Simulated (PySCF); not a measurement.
C3H6FPSe.
Atom-mapped SMILES: `[F:1][C@H:2]1[CH2:3][P@@H:4](=[Se:5])[CH2:6]1` (hydrogens: H7 on C2; H8, H9 on C3; H10 on P4; H11, H12 on C6)

The closed-shell SCF was solved with PySCF and density fitting under several settings on one GFN2-xTB geometry (grid level 2 and gas phase unless stated).

```csv
settings,basis functions,SCF cycles,E (Eh),HOMO (eV),LUMO (eV),dipole (D)
PBE0/pcSseg-1,163,12,-2959.7348,-6.46,-0.13,3.58
PBE0/def2-SVPD,196,11,-2959.4897,-6.51,-0.39,3.68
"LC-wPBE/Sadlej pVTZ, damping 0.3 at the start, DIIS from the seventh cycle",246,12,-2960.1311,-9.00,0.62,3.94
"PBE0/ANO-RCC-VDZP, grid level 3",131,12,-2941.3733,-6.58,-0.33,3.74
"BHandHLYP/ANO-RCC-VDZP, IEF-PCM methanol",131,10,-2941.8790,-7.66,0.84,5.85
```

Problem. Estimate the row for these settings: HF/Sadlej pVTZ, start guess vsap, level shift 0.2 Eh.

Solution. 
| settings | basis functions | SCF cycles | E (Eh) | HOMO (eV) | LUMO (eV) | dipole (D) |
| --- | --- | --- | --- | --- | --- | --- |
| HF/Sadlej pVTZ, start guess vsap, level shift 0.2 Eh | 246 | 17 | -2957.1244 | -8.81 | 0.69 | 4.29 |

Problem. Over all rows, what range does the HOMO–LUMO gap span?

Solution. From 6.12 eV (PBE0/def2-SVPD) to 9.62 eV (LC-wPBE/Sadlej pVTZ, damping 0.3 at the start, DIIS from the seventh cycle). The functional of the narrowest has 25 % exact exchange, that of the widest range-separated exact exchange.

Problem. And the dipole moment?

Solution. From 3.58 D (PBE0/pcSseg-1) to 5.85 D (BHandHLYP/ANO-RCC-VDZP, IEF-PCM methanol); the largest is 1.63 times the smallest, and the median is 3.84 D.

Problem. Compare two rows with the functional PBE0: PBE0/pcSseg-1 and PBE0/def2-SVPD. Which energy is lower, and by how much?

Solution. PBE0/pcSseg-1 (163 functions) lies 0.2451 Eh or 154 kcal/mol below PBE0/def2-SVPD (196 functions). The smaller set gives the lower energy; the two sets aren't nested, so the variational bound doesn't order them by size.

Cycle counts include a coarse-grid stage where the run had one. ANO-RCC sets were contracted for a scalar-relativistic Hamiltonian, but ran non-relativistically here. One conformer (not necessarily the lowest) at the GFN2-xTB geometry, without vibrations or thermal averaging.

Wall times with 12 atoms in the input: PBE0/ANO-RCC-VDZP NMR shielding, 28 s; TDDFT PBE0/def2-SVPD, 30 s; BHandHLYP/ANO-RCC-VDZP indirect spin-spin coupling, 37 s; HF/Sadlej pVTZ indirect spin-spin coupling, 46 s; PBE0/pcSseg-1 NMR shielding, 61 s; LC-wPBE/Sadlej pVTZ indirect spin-spin coupling, 80 s. They ran on one thread of Arm Neoverse V1 or Intel Xeon Platinum 8488C (where recorded). The times give a sense of scale, and aren't a controlled comparison. Some hosts were shared with other jobs, which can slow a run.
